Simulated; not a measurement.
Reactions of CH8AlBOSi (`CB(O)[SiH2][AlH2]`).

Computed with an electronic-structure code on PBE0-D4/def2-TZVP structures; ΔE is electronic, products minus reactants. CBS: MP2 limit from def2 TZ/QZ plus the TZ coupled-cluster correction, frozen cores. This one scheme is used for every species. Functionals use def2-TZVPP. B3LYP here is the variant with VWN-RPA as its local correlation; programs differ in this. For Ge outer-core shells are correlated without core-valence functions, which leaves a few kJ/mol of doubt a bond. Scalar relativity is left out up to krypton. Each species was taken in one conformer, which may not be the lowest.

```
                                                                          reaction  CCSD(T)/CBS(def2) (kJ/mol)
                               `CB(O)[SiH2][AlH2]` + H₂O → `O[SiH2][AlH2]` + `CBO`                         -84
                                           `CB(O)[SiH2][AlH2]` → `BCO[SiH2][AlH2]`                           ?
                             `CB(O)[SiH2][AlH2]` + H–F → `CB(F)[SiH2][AlH2]` + H₂O                          -3
                             `CB(O)[SiH2][AlH2]` + H₂O → `CB(O)[SiH2]O` + `[AlH3]`                         -72
`CB(O)[SiH2][AlH2]` + `O[SiH2]N[SiH3]` → `O[SiH2][NH][AlH2]` + `CB(O)[SiH2][SiH3]`                           ?
                               `CB(O)[SiH2][AlH2]` + H₂S → `[AlH2][SiH2]S` + `CBO`                         -69
  `CB(O)[SiH2][AlH2]` + `N[SiH2][GeH3]` → `[AlH2][NH][SiH2][GeH3]` + `CB(O)[SiH3]`                         -99
```

Problem. Fill in the missing values. (An estimate is asked.)

Solution. The program gave: `CB(O)[SiH2][AlH2]` → `BCO[SiH2][AlH2]`: +168.0 kJ/mol; `CB(O)[SiH2][AlH2]` + `O[SiH2]N[SiH3]` → `O[SiH2][NH][AlH2]` + `CB(O)[SiH2][SiH3]`: -48.3 kJ/mol.

Largest T1 diagnostic: 0.014, for `CB(O)[SiH2][AlH2]`.

Wall-clock times of runs on species here (2 to 14 atoms): PBE0-D4/def2-TZVPP single point (17 runs), 0.15 to 4.1 s each; PBE0-D4/def2-TZVP relaxation (17 runs), 0.6 s to 2 min each; CCSD(T)/def2-TZVPP single point (17 runs), 0.25 s to 7.2 min each; PBE0-D4/def2-TZVP vibrational analysis (14 runs), 0.8 s to 3.4 min each. They ran on 2 to 4 threads of various AMD EPYC, Arm Neoverse and Intel Xeon processors (where recorded). Some hosts were shared, so the times are rough. The program was a development build.
